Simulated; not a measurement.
All-electron atom: No77+ in [Ar] 3d7.

Method: Dirac Kohn-Sham, relativistic LDA (MacDonald-Vosko exchange, VWN5 correlation), spin-unpolarised, spherical densities, finite nucleus; open shells fill j = l - 1/2 first; Fermi nuclear charge, rms radius 5.9 fm (estimated from 0.836 A^(1/3) + 0.57 fm); computed with a radial shooting solver on a logarithmic mesh with Libxc functionals.

Energy parts (eV):
| part | energy |
|---|---|
| total | -820477.71 |
| kinetic | 1107796.27 |
| electron-nucleus | -2019753.97 |
| Hartree | 97922.08 |
| exchange-correlation | -6442.09 |

Orbitals (lengths in bohr, moments of r in powers of bohr; <r^-3> diverges for s and p1/2; r(90%) holds 90 % of the orbital's charge):
orbital  occ.  eigenvalue (eV)  r(90%)  <r^-3>      <r>       <r^4>
1s1/2       2        -154299.6  0.0219       -  0.01169   1.130e-07
2s1/2       2        -34783.67  0.0765       -  0.04793  0.00001420
2p1/2       2        -33948.83  0.0655       -  0.03813   7.785e-06
2p3/2       4        -27523.36  0.0807   51690  0.04961  0.00001765
3s1/2       2        -12988.93   0.181       -   0.1222   0.0004480
3p1/2       2        -12631.24   0.172       -   0.1136   0.0003647
3p3/2       4        -10992.57   0.197   14660   0.1321   0.0006317
3d3/2       4        -10482.03   0.173    2668   0.1125   0.0003694
3d5/2       3        -10158.43   0.180    1928   0.1178   0.0004288

The highest occupied level is 3d5/2 at -10158.4 eV. The electron density at the nucleus is 1.404e+07 e/bohr^3. Summed over all electrons, <r^2> = 0.2747 bohr^2, which gives a Langevin (diamagnetic) susceptibility term of -0.218 x 10^-6 cm^3/mol. The density falls to 0.001 e/bohr^3 at r = 0.44 bohr.

The run behind this needed 0.06 s of wall time on one thread (processor not recorded).
